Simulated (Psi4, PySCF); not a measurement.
PySCF was given this input:
```python
from pyscf import gto, scf, dft

mol = gto.M(
    atom='''
O    -0.002024    0.005028    1.401633
C    -0.000286    0.000711    0.198193
C    -0.005986    1.265969   -0.624218
C     0.007775   -1.270415   -0.615100
H     0.000188    2.136724    0.025693
H    -0.000284   -2.136485    0.041021
H    -0.892406    1.290813   -1.254203
H     0.867702    1.289622   -1.271639
H     0.896010   -1.299769   -1.242328
H    -0.864040   -1.298721   -1.264854
''',
    basis='sto-3g',
    charge=0,
    spin=0,
    verbose=4,
)

mf = dft.RKS(mol)
mf.xc = 'r2scan'
mf.grids.atom_grid = (99, 590)
mf.grids.prune = None
mf.kernel()
```

**Question.** Give the equivalent Psi4 input.

**Answer.** One answer among several that fit: 
```
memory 2 GB

molecule {
0 1
O    -0.00202356    0.00502782    1.40163302
C    -0.00028613    0.00071094    0.19819253
C    -0.00598572    1.26596943   -0.62421820
C     0.00777494   -1.27041500   -0.61510003
H     0.00018810    2.13672408    0.02569315
H    -0.00028442   -2.13648476    0.04102096
H    -0.89240581    1.29081337   -1.25420279
H     0.86770223    1.28962202   -1.27163889
H     0.89601009   -1.29976872   -1.24232811
H    -0.86404026   -1.29872071   -1.26485435
}

set {
  basis sto-3g
  scf_type pk
  puream true
  d_convergence 1e-8
  dft_radial_points 99
  dft_spherical_points 590
}

energy('r2scan')
print_variables()
```

Both were run: PySCF gave -190.584928 Eh and Psi4 -190.584936 Eh, 0.009 mEh apart.
